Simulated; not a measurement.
Values are calculated unless marked as measured or tabulated.
The nuclear charge of the einsteinium ion Es2+ is varied continuously with 97 electrons held in [Rn] 5f11. Code: a radial shooting solver on a logarithmic mesh with Libxc functionals. Model: scalar-relativistic Kohn-Sham, r2SCAN, spin-polarised, spherical densities, finite nucleus; open shells are filled with parallel spins first (spin-orbit coupling, left out, can overturn this in heavy ions); meta-GGA in the generalised Kohn-Sham scheme; Fermi nuclear charge, rms radius 5.85 fm (estimated from 0.836 A^(1/3) + 0.57 fm). By the Hellmann-Feynman theorem dE/dZ = E(electron-nucleus)/Z, the electronic potential at the nucleus (averaged over a nucleus of fixed radius). The scalar-relativistic energy here is not variational (the density holds large components alone), so the two differ by a part that grows with Z.

| Z | E (hartree) | E(electron-nucleus)/Z (hartree) | HOMO | e(HOMO) (eV) | <r> HOMO (bohr) |
|---|---|---|---|---|---|
| 98.5 | -33355.2285 | -868.239 | 5f | -10.663 | 1.216 |
| 98.6 | -33443.4406 | -869.809 | 5f | -11.995 | 1.202 |
| 98.7 | -33531.8153 | -871.380 | 5f | -13.359 | 1.189 |
| 98.8 | -33620.3530 | -872.954 | 5f | -14.754 | 1.177 |
| 98.9 | -33709.0537 | -874.529 | 5f | -16.178 | 1.165 |
| 99 | -33797.9178 | -876.105 | 5f | -17.631 | 1.154 |
| 99.1 | -33886.9453 | -877.684 | 5f | -19.110 | 1.144 |
| 99.2 | -33976.1366 | -879.265 | 5f | -20.614 | 1.134 |
| 99.3 | -34065.4918 | -880.848 | 5f | -22.144 | 1.125 |
| 99.4 | -34155.0112 | -882.432 | 5f | -23.698 | 1.115 |
| 99.5 | -34244.6950 | -884.019 | 5f | -25.276 | 1.107 |
| 99.6 | -34334.5434 | -885.608 | 5f | -26.877 | 1.098 |
| 99.7 | -34424.5567 | -887.199 | 5f | -28.501 | 1.090 |
| 99.8 | -34514.7351 | -888.793 | 5f | -30.146 | 1.082 |
| 99.9 | -34605.0788 | -890.388 | 5f | -31.814 | 1.074 |
| 100 | -34695.5882 | -891.986 | 5f | -33.502 | 1.067 |

The central difference of E at Z = 99 is -889.458 hartree, to compare with the third column; the second derivative is -16.4 hartree.

Cost: 16 timed runs behind this needed 0.3 to 0.44 s of wall time each (median 0.4 s), on one thread (processor not recorded).
